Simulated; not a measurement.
Reactions of C₂H₃AlCl₂, SMILES `C=[CH][Al]([Cl])[Cl]`.

Isolated molecules relaxed with PBE0-D4/def2-TZVP; ΔE leaves out vibrations. CBS: MP2 limit from def2 TZ/QZ plus the TZ coupled-cluster correction, frozen cores. This one scheme is used for every species, atoms too. Open shells (•) are unrestricted, without spin–orbit coupling. Spin–orbit coupling would lower the free atoms: a little for Al, C, Cl. For Se outer-core shells are correlated without core-valence functions, so the limit isn't a true one: a few kJ/mol of doubt a bond, and 10 to 20 or more in all where bonds break to atoms. Scalar relativity is left out up to krypton. One conformer a species, not always the lowest.

**Question.** Order these by ΔE at CCSD(T)/CBS, lowest first. (Best estimate.)
A. `C=[CH][Al]([Cl])[Cl]` + H₂ → `C=[CH][AlH][Cl]` + HCl
B. `C=[CH][Al]([Cl])[Cl]` + `BN` → `BNC=C` + `[Cl][AlH][Cl]`
C. `C=[CH][Al]([Cl])[Cl]` + H₂ → `[Cl][AlH][Cl]` + `C=C`
D. `C=[CH][Al]([Cl])[Cl]` + H₂O → `[OH][Al]([Cl])[Cl]` + `C=C`
E. `C=[CH][Al]([Cl])[Cl]` → Al• + 2 C• + 2 Cl• + 3 H•
F. `C=[CH][Al]([Cl])[Cl]` + `C[SeH]` → `C[Se][Al]([Cl])[Cl]` + `C=C`
G. `C=[CH][Al]([Cl])[Cl]` + SiH₄ → `[SiH3][Al]([Cl])[Cl]` + `C=C`
H. `C=[CH][Al]([Cl])[Cl]` + HCl → `C=CCl` + `[Cl][AlH][Cl]`

**Answer.** D (-116.7 kJ/mol), F (-104.3 kJ/mol), C (-4.8 kJ/mol), G (+3.7 kJ/mol), B (+51.6 kJ/mol), H (+70.5 kJ/mol), A (+147.9 kJ/mol), E (+3069.1 kJ/mol).

Largest T1 diagnostic: 0.018, for Al•.

Wall times of runs on species here (2 to 10 atoms): PBE0-D4/def2-TZVP relaxation (15 runs), 0.15 to 58 s each; PBE0-D4/def2-TZVP vibrational analysis (15 runs), 0.15 s to 4.3 min each. They ran on 2 to 4 threads of various AMD EPYC, Arm Neoverse and Intel Xeon processors (where recorded). Some hosts were shared, so the times are rough. The program was a development build.
